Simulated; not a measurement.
Computed with an electronic-structure code on PBE0-D4/def2-TZVP structures; ΔE is electronic, products minus reactants. CCSD(T)/CBS adds triple-zeta CCSD(T) − MP2 to the extrapolated MP2 energy (def2 sets, frozen cores). This one scheme is used for every species. Functionals use def2-TZVPP. HSE06 is defined as in plane-wave codes. Each species was taken in one conformer, which may not be the lowest.

Reaction (substitution at a C–C bond): `BCC#CF` + `OC(F)F` → `BCOC(F)F` + `C#CF`

```tsv
level	ΔE (kcal/mol)	difference from CCSD(T)/CBS
r2SCAN-D4	17.1	-0.3
B97M-V	16.8	-0.6
PBE0	18.9	1.5
HSE06	19.0	1.6
HF/def2-SVP	18.3	0.9
MP2/def2-SVP	19.1	1.7
HF/def2-TZVPP	17.3	-0.1
CCSD(T)/def2-TZVPP	17.0	-0.4
HF/def2-QZVPP	17.2	-0.2
HF/CBS(def2)	17.2	-0.2
CCSD(T)/CBS	17.4	0
```

(1) What do rigid-rotor, harmonic-oscillator terms from PBE0-D4/def2-TZVP frequencies (298.15 K, 1 bar) make of the CCSD(T)/CBS value? (Best estimate.)

Largest T1 diagnostic among the species: 0.013.

## Answers

(1) The program gave: ΔZPE = -0.3 kcal/mol, ΔH = +17.0 kcal/mol, ΔS = -28 J/(mol·K), ΔG = +19.0 kcal/mol.

From r2SCAN to r2SCAN0 (25 % exact exchange), in def2-TZVPP and without D4, ΔE moves by +1.0 kcal/mol. Leaving LDA and LC-ωPBE aside and taking each functional with its dispersion term where it has one, the values, not all of them listed here, spread over 3.0 kcal/mol, from BLYP-D4 to PBE-QIDH.

CCSD(T)/CBS has its own doubt, a few kJ/mol and more with outer-core shells, so smaller differences from it don't rank the levels.

Wall-clock times of runs on species here (4 to 11 atoms): BLYP-D4/def2-TZVPP single point (4 runs), 1.3 to 2.1 s each; CCSD(T)/def2-SVP single point (4 runs), 1.4 to 7.5 s each; PBE0-D4/def2-TZVP relaxation (4 runs), 7 to 30 s each; PBE0-D4/def2-TZVP vibrational analysis (4 runs), 20 s to 2.1 min each. They ran on 2 to 4 threads of AMD EPYC 7R13 or Arm Neoverse V2 (where recorded). Some hosts were shared, so the times are rough. The program was a development build.
